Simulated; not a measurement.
# Nudged elastic band run: FH7HfO4Si

Input file:

```yaml
crystal:
  periodic: [false, false, false]
  atoms:
    - { symbol: Hf, position_ang: [-0.138777, -0.060269, 0.316541] }
    - { symbol: F, position_ang: [-0.866723, -0.307042, 2.126828] }
    - { symbol: O, position_ang: [1.788486, -0.324805, -0.149166] }
    - { symbol: H, position_ang: [2.271057, -0.874842, -0.742779] }
    - { symbol: O, position_ang: [-0.94146, 1.450842, -0.601309] }
    - { symbol: H, position_ang: [-1.359028, 2.084822, -1.151228] }
    - { symbol: O, position_ang: [-0.891935, -1.633375, -0.534841] }
    - { symbol: H, position_ang: [-1.357083, -2.382798, -0.852469] }
    - { symbol: O, position_ang: [1.095514, 1.386568, 1.714278] }
    - { symbol: Si, position_ang: [2.743087, 1.78825, 1.582634] }
    - { symbol: H, position_ang: [3.604228, 0.650288, 1.934046] }
    - { symbol: H, position_ang: [2.994382, 2.313128, 0.236285] }
    - { symbol: H, position_ang: [2.94185, 2.860793, 2.586315] }
    - { symbol: H, position_ang: [0.657202, 1.502338, 2.548265] }
basis:
  gaussian: { orbitals: def2-SVP }
hamiltonian:
  xc: hf
neb:
  order_check: false
  images: 5
  f_tol: 0.03
  max_iterations: 60
  final_atoms:
    - { symbol: Hf, position_ang: [0.22398769, 0.13924351, -0.07463043] }
    - { symbol: F, position_ang: [-1.0669664, 0.89441486, 2.00964496] }
    - { symbol: O, position_ang: [1.61948596, -0.22486826, -1.36274059] }
    - { symbol: H, position_ang: [2.18196901, -0.46131846, -2.07487652] }
    - { symbol: O, position_ang: [-1.01279191, 1.32733169, -0.97626192] }
    - { symbol: H, position_ang: [-1.6772181, 1.86691869, -1.35897609] }
    - { symbol: O, position_ang: [-0.49410974, -1.59421525, 0.40904075] }
    - { symbol: H, position_ang: [-0.92322736, -2.38895711, 0.66090779] }
    - { symbol: O, position_ang: [1.33039502, 1.0328925, 1.38837645] }
    - { symbol: Si, position_ang: [2.80338752, 1.5484368, 1.90253591] }
    - { symbol: H, position_ang: [3.73543152, 0.40781143, 2.06202689] }
    - { symbol: H, position_ang: [3.3922095, 2.50932166, 0.94081533] }
    - { symbol: H, position_ang: [2.65697106, 2.22488882, 3.21452078] }
    - { symbol: H, position_ang: [-0.22872376, 1.17199712, 2.27301668] }
  initial_path:
    images:
      - { positions_ang: [[-0.138777, -0.060269, 0.316541], [-0.866723, -0.307042, 2.126828], [1.788486, -0.324805, -0.149166], [2.271057, -0.874842, -0.742779], [-0.94146, 1.450842, -0.601309], [-1.359028, 2.084822, -1.151228], [-0.891935, -1.633375, -0.534841], [-1.357083, -2.382798, -0.852469], [1.095514, 1.386568, 1.714278], [2.743087, 1.78825, 1.582634], [3.604228, 0.650288, 1.934046], [2.994382, 2.313128, 0.236285], [2.94185, 2.860793, 2.586315], [0.657202, 1.502338, 2.548265]] }
      - { positions_ang: [[-0.09307801, -0.03949425, 0.21116577], [-0.5939142, -0.17972843, 2.19415526], [1.8466961, -0.23880483, -0.31540024], [2.26670864, -0.92638672, -0.73806203], [-0.93443523, 1.53119937, -0.65441276], [-1.53234715, 1.8824332, -1.09937288], [-0.929423, -1.65013058, -0.57546019], [-1.3999895, -2.29313583, -0.52829476], [1.1544261, 1.54712115, 1.38130298], [2.70310001, 1.78829902, 1.62540996], [3.42535288, 0.56748663, 1.89572268], [3.22819868, 2.40864594, 0.53851294], [2.72175366, 2.67189192, 2.73665417], [0.67775102, 1.3845014, 2.34147911]] }
      - { positions_ang: [[-0.04737902, -0.0187195, 0.10579054], [-0.3211054, -0.05241486, 2.26148251], [1.9049062, -0.15280465, -0.48163448], [2.26236027, -0.97793144, -0.73334505], [-0.92741046, 1.61155674, -0.70751652], [-1.70566629, 1.6800444, -1.04751776], [-0.96691101, -1.66688615, -0.61607938], [-1.44289599, -2.20347365, -0.20412053], [1.21333821, 1.7076743, 1.04832797], [2.66311302, 1.78834805, 1.66818592], [3.24647777, 0.48468526, 1.85739936], [3.46201535, 2.50416388, 0.84074087], [2.50165732, 2.48299084, 2.88699334], [0.69830003, 1.2666648, 2.13469321]] }
      - { positions_ang: [[-0.00168003, 0.00205524, 0.00041532], [-0.0482966, 0.07489871, 2.32880977], [1.9631163, -0.06680448, -0.64786872], [2.25801191, -1.02947616, -0.72862808], [-0.9203857, 1.69191412, -0.76062029], [-1.87898544, 1.4776556, -0.99566263], [-1.00439901, -1.68364173, -0.65669856], [-1.48580249, -2.11381148, 0.12005371], [1.27225031, 1.86822745, 0.71535295], [2.62312603, 1.78839707, 1.71096188], [3.06760265, 0.40188389, 1.81907603], [3.69583203, 2.59968181, 1.14296881], [2.28156098, 2.29408977, 3.0373325], [0.71884905, 1.1488282, 1.92790732]] }
      - { positions_ang: [[0.07354254, 0.04778467, -0.02459993], [-0.3878532, 0.34807076, 2.2224215], [1.84857286, -0.11949241, -0.88615934], [2.23266427, -0.84009026, -1.17737756], [-0.95118777, 1.57038664, -0.83250083], [-1.81172966, 1.60740996, -1.11676712], [-0.83430259, -1.6538329, -0.30145212], [-1.29827745, -2.20552669, 0.3003384], [1.29163188, 1.58978247, 0.93969411], [2.68321319, 1.70841031, 1.77481989], [3.29021227, 0.40385973, 1.90005965], [3.59462452, 2.56956176, 1.07558431], [2.40669767, 2.27102279, 3.09639526], [0.40299144, 1.15655117, 2.04294377]] }
      - { positions_ang: [[0.14876511, 0.09351409, -0.04961518], [-0.7274098, 0.62124281, 2.11603323], [1.73402941, -0.17218034, -1.12444997], [2.20731664, -0.65070436, -1.62612704], [-0.98198984, 1.44885917, -0.90438137], [-1.74447388, 1.73716432, -1.2378716], [-0.66420616, -1.62402408, 0.05379431], [-1.11075241, -2.2972419, 0.4806231], [1.31101345, 1.31133749, 1.16403528], [2.74330036, 1.62842356, 1.8386779], [3.5128219, 0.40583558, 1.98104327], [3.49341701, 2.53944171, 1.00819982], [2.53183437, 2.2479558, 3.15545802], [0.08713384, 1.16427415, 2.15798023]] }
      - { positions_ang: [[0.22398769, 0.13924351, -0.07463043], [-1.0669664, 0.89441486, 2.00964496], [1.61948596, -0.22486826, -1.36274059], [2.18196901, -0.46131846, -2.07487652], [-1.01279191, 1.32733169, -0.97626192], [-1.6772181, 1.86691869, -1.35897609], [-0.49410974, -1.59421525, 0.40904075], [-0.92322736, -2.38895711, 0.66090779], [1.33039502, 1.0328925, 1.38837645], [2.80338752, 1.5484368, 1.90253591], [3.73543152, 0.40781143, 2.06202689], [3.3922095, 2.50932166, 0.94081533], [2.65697106, 2.22488882, 3.21452078], [-0.22872376, 1.17199712, 2.27301668]] }
```

Launched with:

```bash
$ dft run input.yaml --threads 4 --pin off --max-ram 5120MiB --backend cpu --events-out ev --progress --plain --runs-dir out
```

Output, in part (warnings, iteration lines, the closing report on the highest movable image, with atoms numbered from 0):

```
NEB end point (image 0): max|allowed force component| = 2.838e-2 eV/Å (the criterion of neb.relax_end_points is 1.000e-2)
NEB end point (image 6): max|allowed force component| = 1.725e-2 eV/Å (the criterion of neb.relax_end_points is 1.000e-2)
NEB iter   1: max|band force component| = 1.272e1 eV/Å  barrier→ = 5.8796 eV  barrier← = 5.2831 eV  Δτ_max = 0.2000 Å  (275 SCF iters)
NEB iter   2: max|band force component| = 4.171e0 eV/Å  barrier→ = 2.9239 eV  barrier← = 2.3274 eV  Δτ_max = 0.2000 Å  (203 SCF iters)
NEB iter   3: max|band force component| = 9.033e0 eV/Å  barrier→ = 1.5212 eV  barrier← = 0.9247 eV  Δτ_max = 0.1007 Å  (191 SCF iters)
NEB iter   4: max|band force component| = 1.439e0 eV/Å  barrier→ = 1.1098 eV  barrier← = 0.5133 eV  Δτ_max = 0.1993 Å  (188 SCF iters)
NEB iter   5: max|band force component| = 7.902e-1 eV/Å  barrier→ = 0.9875 eV  barrier← = 0.3910 eV  Δτ_max = 0.2000 Å  (187 SCF iters)
NEB iter   6: max|band force component| = 1.126e0 eV/Å  barrier→ = 0.9305 eV  barrier← = 0.3340 eV  Δτ_max = 0.1008 Å  (182 SCF iters)
NEB iter   7: max|band force component| = 6.400e-1 eV/Å  barrier→ = 0.8813 eV  barrier← = 0.2848 eV  Δτ_max = 0.2000 Å  (183 SCF iters)
NEB iter   8: max|band force component| = 6.632e-1 eV/Å  barrier→ = 0.8236 eV  barrier← = 0.2271 eV  Δτ_max = 0.1972 Å  (183 SCF iters)
NEB iter   9: max|band force component| = 6.535e-1 eV/Å  barrier→ = 0.7610 eV  barrier← = 0.1644 eV  Δτ_max = 0.1929 Å  (183 SCF iters)
NEB iter  10: max|band force component| = 7.500e-1 eV/Å  barrier→ = 0.6445 eV  barrier← = 0.0480 eV  Δτ_max = 0.1020 Å  (183 SCF iters)
NEB iter  11: max|band force component| = 8.649e-1 eV/Å  barrier→ = 0.6850 eV  barrier← = 0.0885 eV  Δτ_max = 0.0504 Å  (184 SCF iters)
NEB iter  12: max|band force component| = 3.344e-1 eV/Å  barrier→ = 0.6321 eV  barrier← = 0.0355 eV  CI = image 5  Δτ_max = 0.1002 Å  (184 SCF iters)
NEB iter  13: max|band force component| = 2.139e0 eV/Å  barrier→ = 0.7279 eV  barrier← = 0.1314 eV  CI = image 5  Δτ_max = 0.0500 Å  (184 SCF iters)
NEB iter  14: max|band force component| = 1.915e0 eV/Å  barrier→ = 0.7311 eV  barrier← = 0.1345 eV  CI = image 5  Δτ_max = 0.1005 Å  (185 SCF iters)
NEB iter  15: max|band force component| = 9.944e-1 eV/Å  barrier→ = 0.7468 eV  barrier← = 0.1503 eV  CI = image 5  Δτ_max = 0.1161 Å  (184 SCF iters)
NEB iter  16: max|band force component| = 7.575e-1 eV/Å  barrier→ = 0.8382 eV  barrier← = 0.2417 eV  CI = image 5  Δτ_max = 0.1941 Å  (185 SCF iters)
NEB iter  17: max|band force component| = 2.052e0 eV/Å  barrier→ = 0.9946 eV  barrier← = 0.3981 eV  CI = image 5  Δτ_max = 0.0944 Å  (190 SCF iters)
NEB iter  18: max|band force component| = 1.489e0 eV/Å  barrier→ = 0.8890 eV  barrier← = 0.2925 eV  CI = image 5  Δτ_max = 0.0878 Å  (185 SCF iters)
NEB iter  19: max|band force component| = 5.087e-1 eV/Å  barrier→ = 0.8410 eV  barrier← = 0.2444 eV  CI = image 5  Δτ_max = 0.0951 Å  (187 SCF iters)
NEB iter  20: max|band force component| = 2.095e-1 eV/Å  barrier→ = 0.8522 eV  barrier← = 0.2556 eV  CI = image 5  Δτ_max = 0.0620 Å  (183 SCF iters)
NEB iter  21: max|band force component| = 1.320e-1 eV/Å  barrier→ = 0.8472 eV  barrier← = 0.2507 eV  CI = image 5  Δτ_max = 0.1864 Å  (186 SCF iters)
NEB iter  22: max|band force component| = 6.331e-1 eV/Å  barrier→ = 0.8429 eV  barrier← = 0.2464 eV  CI = image 5  Δτ_max = 0.0956 Å  (189 SCF iters)
NEB iter  23: max|band force component| = 1.085e-1 eV/Å  barrier→ = 0.8397 eV  barrier← = 0.2432 eV  CI = image 5  Δτ_max = 0.1467 Å  (183 SCF iters)
NEB iter  24: max|band force component| = 2.052e-1 eV/Å  barrier→ = 0.8388 eV  barrier← = 0.2423 eV  CI = image 5  Δτ_max = 0.0708 Å  (184 SCF iters)
NEB iter  25: max|band force component| = 9.359e-2 eV/Å  barrier→ = 0.8375 eV  barrier← = 0.2410 eV  CI = image 5  Δτ_max = 0.0771 Å  (187 SCF iters)
NEB iter  26: max|band force component| = 1.312e-1 eV/Å  barrier→ = 0.8371 eV  barrier← = 0.2406 eV  CI = image 5  Δτ_max = 0.0376 Å  (189 SCF iters)
NEB iter  27: max|band force component| = 3.714e-2 eV/Å  barrier→ = 0.8365 eV  barrier← = 0.2400 eV  CI = image 5  Δτ_max = 0.0453 Å  (189 SCF iters)
NEB iter  28: max|band force component| = 5.790e-2 eV/Å  barrier→ = 0.8359 eV  barrier← = 0.2394 eV  CI = image 5  Δτ_max = 0.0227 Å  (189 SCF iters)
NEB iter  29: max|band force component| = 4.762e-2 eV/Å  barrier→ = 0.8354 eV  barrier← = 0.2389 eV  CI = image 5  Δτ_max = 0.0227 Å  (190 SCF iters)
NEB iter  30: max|band force component| = 6.910e-2 eV/Å  barrier→ = 0.8351 eV  barrier← = 0.2386 eV  CI = image 5  Δτ_max = 0.0113 Å  (190 SCF iters)
NEB iter  31: max|band force component| = 2.663e-2 eV/Å  barrier→ = 0.8349 eV  barrier← = 0.2384 eV  CI = image 5  Δτ_max = 0.0000 Å  (392 SCF iters)
Total energy: -20116.79564595 eV, -739.2786043347 hartree
Atom 0 at     0.035389     0.148255     0.036876 Å, force    -0.000782     0.006000    -0.002987 eV/Å
Atom 1 at    -0.855569     0.802826     1.980188 Å, force    -0.004774    -0.001783    -0.003073 eV/Å
Atom 2 at     1.582248    -0.134349    -1.099998 Å, force    -0.002520    -0.006271     0.000466 eV/Å
Atom 3 at     2.245557    -0.358533    -1.723311 Å, force     0.001141     0.004403     0.000111 eV/Å
Atom 4 at    -1.109182     1.311246    -0.994038 Å, force    -0.001900    -0.010693    -0.006502 eV/Å
Atom 5 at    -1.700604     1.792503    -1.539836 Å, force     0.000745     0.005423     0.004920 eV/Å
Atom 6 at    -0.676080    -1.632999     0.269360 Å, force    -0.003292     0.004091     0.009842 eV/Å
Atom 7 at    -1.118280    -2.449528     0.399622 Å, force     0.003295    -0.002792    -0.005577 eV/Å
Atom 8 at     1.283065     1.085064     1.542363 Å, force    -0.011001    -0.005354     0.012854 eV/Å
Atom 9 at     2.818808     1.585689     1.923598 Å, force    -0.001629     0.000523    -0.003378 eV/Å
Atom 10 at     3.706527     0.414573     2.083571 Å, force    -0.000384    -0.000681     0.000619 eV/Å
Atom 11 at     3.342783     2.453860     0.849181 Å, force     0.000244     0.002756     0.000804 eV/Å
Atom 12 at     2.771085     2.343281     3.193029 Å, force     0.000640    -0.002079     0.001569 eV/Å
Atom 13 at     0.215053     1.092010     2.092793 Å, force     0.020218     0.006458    -0.009668 eV/Å
Dipole moment:     0.183752    -0.077345    -0.245438 e Å
```

The run converged. A vibrational analysis at the climbing image gives one clearly imaginary mode, 1044i cm⁻¹: a first-order saddle point. The orbitals stay closed-shell, which can raise the energy where a bond breaks towards radicals; this wasn't checked here.

Final band (atoms are numbered from 1 in the order of the input):

```csv
image,path coordinate (Å),energy (eV),O9–H14 (Å),F2–H14 (Å)
0,0.00,0.00,0.95,2.40
1,0.72,0.01,0.95,2.37
2,1.45,0.06,0.95,2.25
3,2.17,0.14,0.95,2.09
4,2.89,0.28,0.96,1.81
5,3.62,0.83,1.20,1.11
6,4.53,0.60,1.80,0.92
```

Run time: 6.4 min on 4 threads of Intel(R) Xeon(R) Platinum 8223CL CPU @ 3.00GHz (Skylake/Cascade Lake) (shared host), peak memory 0.49 GiB.
